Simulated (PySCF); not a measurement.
Isomers of C6H9N. Computed with TDDFT wB97X-D/def2-SVPD, vertical, gas phase, core orbitals frozen in the response (PySCF). Geometries: PBE0-D3(BJ)/def2-SVP; one conformer of each isolated species. Triplets are in the Tamm–Dancoff approximation.

A. `N(=C/C(=C)C=C)/C`
B. `N#CC1CCCC1`
C. `N[C@@H]1C=C[C@H]2C[C@@H]12`

Lowest singlet levels (six at most, fewer where fewer were computed) with oscillator strengths:

1. 7.64 eV (f 0.000); 7.99 eV (f 0.005); 8.01 eV (f 0.004); 8.93 eV (f 0.018); 8.96 eV (f 0.022); 9.17 eV (f 0.000); T1 6.39 eV
2. 4.61 eV (f 0.003); 5.60 eV (f 0.248); 5.66 eV (f 0.095); 6.14 eV (f 0.204); 6.57 eV (f 0.121); 7.14 eV (f 0.004); T1 3.23 eV
3. 6.37 eV (f 0.037); 6.50 eV (f 0.125); 7.09 eV (f 0.025); 7.21 eV (f 0.028); 7.39 eV (f 0.055); 7.68 eV (f 0.023)

Question: Which spectrum belongs to which structure?

Answer: 1 = B, 2 = A, 3 = C.
- A: S1 at 4.61 eV, HOMO-1→LUMO (46%), HOMO-1→LUMO+1 (38%); Löwdin shares by element: HOMO carbon 75% or more (atoms not listed hold the other 25%); LUMO carbon 73% or more (atoms not listed hold the other 27%); HOMO -8.81 and LUMO 0.43 eV.
- B: S1 at 7.64 eV, HOMO→LUMO (20%), HOMO-1→LUMO+2 (17%), HOMO→LUMO+4 (17%); Löwdin shares by element: HOMO carbon 41% or more, nitrogen 37% (atoms not listed hold the other 22%); LUMO carbon 28% or more, hydrogen 11% or more (atoms not listed hold the other 61%); HOMO -10.91 and LUMO 1.93 eV.
- C: S1 at 6.37 eV, HOMO-1→LUMO (69%), HOMO→LUMO (24%); Löwdin shares by element: HOMO carbon 73% or more (atoms not listed hold the other 27%); LUMO carbon 64% or more (atoms not listed hold the other 36%); HOMO -8.71 and LUMO 1.96 eV.

Time and hardware: 3 timed runs behind this (TDDFT wB97X-D/def2-SVPD; inputs of 16 atoms) needed 83 s to 4.3 min of wall time each, on one thread (processor not recorded).
